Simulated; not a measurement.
Values are calculated unless marked as measured or tabulated.
Species: Lr46+. Configuration: [Kr] 4d10 4f11 (the NIST ground configuration).

Level of theory: scalar-relativistic Kohn-Sham, LDA (Slater exchange, VWN5 correlation), spin-polarised, spherical densities, finite nucleus; open shells are filled with parallel spins first (spin-orbit coupling, left out, can overturn this in heavy ions); Fermi nuclear charge, rms radius 5.95 fm (estimated from 0.836 A^(1/3) + 0.57 fm) (a radial shooting solver on a logarithmic mesh with Libxc functionals).

Energy parts (Ry):
total: -72431.9430
kinetic: 90535.8913
electron-nucleus: -179869.6743
Hartree: 17873.7217
exchange-correlation: -971.8817

Orbitals (lengths in bohr, moments of r in powers of bohr; <r^-3> diverges for s and p1/2; r(max) is where P^2 peaks):
orbital  occ.  eigenvalue (Ry)      <r>    r(max)  <r^-3>
1s up       1        -11432.28  0.01143  0.006499       -
1s down     1        -11432.28  0.01143  0.006499       -
2s up       1        -2348.233  0.04792   0.04017       -
2s down     1        -2348.211  0.04792   0.04017       -
2p up       3        -1889.782  0.04632   0.03566   78130
2p down     3        -1889.759  0.04632   0.03566   78140
3s up       1        -713.0154   0.1239    0.1147       -
3s down     1        -712.6600   0.1238    0.1146       -
3p up       3        -588.5621   0.1307    0.1204   19980
3p down     3        -588.1718   0.1306    0.1203   20000
3d up       5        -499.5381   0.1195   0.09890    1975
3d down     5        -499.2225   0.1195   0.09886    1977
4s up       1        -284.5306   0.2604    0.2513       -
4s down     1        -284.0232   0.2605    0.2514       -
4p up       3        -242.6624   0.2828    0.2729    5962
4p down     3        -242.1999   0.2830    0.2730    5950
4d up       5        -208.1219   0.2875    0.2728   563.6
4d down     5        -207.6671   0.2877    0.2729   562.1
4f up       7        -175.3729   0.2693    0.2278   136.1
4f down     4        -174.8411   0.2696    0.2280   135.8

The highest occupied level is 4f down at -2378.8 eV. The electron density at the nucleus is 1.769e+07 e/bohr^3 (large components only). The spin density at the nucleus is -132.0 e/bohr^3 (1s -0.1, 2s -37.7, 3s -223.7, 4s 129.6). The density falls to 0.001 e/bohr^3 at r = 0.89 bohr. Spin moment in Bohr magnetons: 3. Summed over all electrons, <r^2> = 2.898 bohr^2, which gives a Langevin (diamagnetic) susceptibility term of -2.3 x 10^-6 cm^3/mol.

Timing: the calculation behind this took 0.27 s of wall time on one thread (processor not recorded).
